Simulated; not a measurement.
Results of a calculation; reference values are marked as such.
All-electron atom: Kr28+ in [He] 2s2 2p4.

Level of theory: Dirac Kohn-Sham, PBEsol, spin-unpolarised, spherical densities, point nucleus; open shells fill j = l - 1/2 first (a radial shooting solver on a logarithmic mesh with Libxc functionals).

Energy parts (Ry):
| part | energy |
|---|---|
| total | -4208.53405 |
| kinetic | 4350.78201 |
| electron-nucleus | -8948.17664 |
| Hartree | 482.95785 |
| exchange-correlation | -94.09726 |

Orbitals (lengths in bohr, moments of r in powers of bohr; r(max) is where P^2 peaks):
| orbital | occ. | eigenvalue (Ry) | <r^4> | <r> | r(max) |
|---|---|---|---|---|---|
| 1s1/2 | 2 | -1163.483 | 0.00001371 | 0.04142 | 0.02707 |
| 2s1/2 | 2 | -246.0877 | 0.002236 | 0.1762 | 0.1510 |
| 2p1/2 | 2 | -235.9167 | 0.001453 | 0.1500 | 0.1176 |
| 2p3/2 | 2 | -231.5468 | 0.001567 | 0.1535 | 0.1207 |

The highest occupied level is 2p3/2 at -3150.4 eV. The density falls to 0.001 e/bohr^3 at r = 0.61 bohr. Summed over all electrons, <r^2> = 0.1893 bohr^2, which gives a Langevin (diamagnetic) susceptibility term of -0.15 x 10^-6 cm^3/mol.

Run time: the calculation behind this took 0.06 s of wall time on one thread (processor not recorded).
